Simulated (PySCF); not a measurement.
# `O=C(O)[C@@H]1C[C@H]1CBr`, C₅H₇BrO₂

Geometry:
| atom | x (Å) | y (Å) | z (Å) |
| --- | --- | --- | --- |
| O1 | 2.140 | -0.530 | -1.144 |
| C2 | 1.714 | 0.360 | -0.455 |
| O3 | 2.295 | 1.564 | -0.377 |
| C4 | 0.504 | 0.280 | 0.396 |
| C5 | 0.140 | -1.057 | 0.992 |
| C6 | -0.665 | -0.519 | -0.140 |
| C7 | -2.053 | -0.016 | 0.105 |
| Br8 | -2.489 | 1.470 | -1.103 |
| H9 | 3.072 | 1.603 | -0.956 |
| H10 | 0.301 | 1.181 | 0.957 |
| H11 | 0.806 | -1.881 | 0.785 |
| H12 | -0.290 | -1.063 | 1.982 |
| H13 | -0.510 | -0.971 | -1.113 |
| H14 | -2.799 | -0.786 | -0.088 |
| H15 | -2.170 | 0.373 | 1.115 |

Method used: TDDFT wB97X-D/def2-SVPD circular dichroism and optical rotation, one conformer, gas phase in PySCF. Geometry: GFN2-xTB.

The molecule is flexible and this is one conformer; a measurement averages over conformers. The calculation is non-relativistic, which matters for the atoms heavier than Zn.

**Question.** Draw the ECD and absorption spectra from the lowest 8 states, each a Gaussian of half-width 0.25 eV at 1/e height.

**Answer.** 
| E (eV) | λ (nm) | Δε (L mol⁻¹ cm⁻¹) | ε (L mol⁻¹ cm⁻¹) |
| --- | --- | --- | --- |
| 5.50 | 225 | -0.02 | 0.659 |
| 5.65 | 219 | -0.15 | 7.78 |
| 5.80 | 214 | -0.35 | 50.4 |
| 5.95 | 208 | +0.11 | 174 |
| 6.10 | 203 | +1.45 | 309 |
| 6.25 | 198 | +1.81 | 276 |
| 6.40 | 194 | +0.89 | 122 |
| 6.55 | 189 | +0.20 | 26.7 |
| 6.70 | 185 | +0.02 | 2.86 |
| 6.85 | 181 | 0.00 | 0.369 |
| 7.00 | 177 | -0.04 | 8.54 |
| 7.15 | 173 | -0.70 | 162 |
| 7.30 | 170 | -6.48 | 1510 |
| 7.45 | 166 | -29.47 | 7090 |
| 7.60 | 163 | -66.50 | 17400 |
| 7.75 | 160 | -76.15 | 25100 |
| 7.90 | 157 | -47.40 | 23900 |

Δε uses R in velocity form, ε uses f in length form. Only the states computed contribute, so the short-wavelength end is incomplete.

The PySCF run behind this (15 atoms in its input) took 2.7 min on one thread of Arm Neoverse V2, with a peak memory of 1.2 GiB. The host was shared with other jobs.
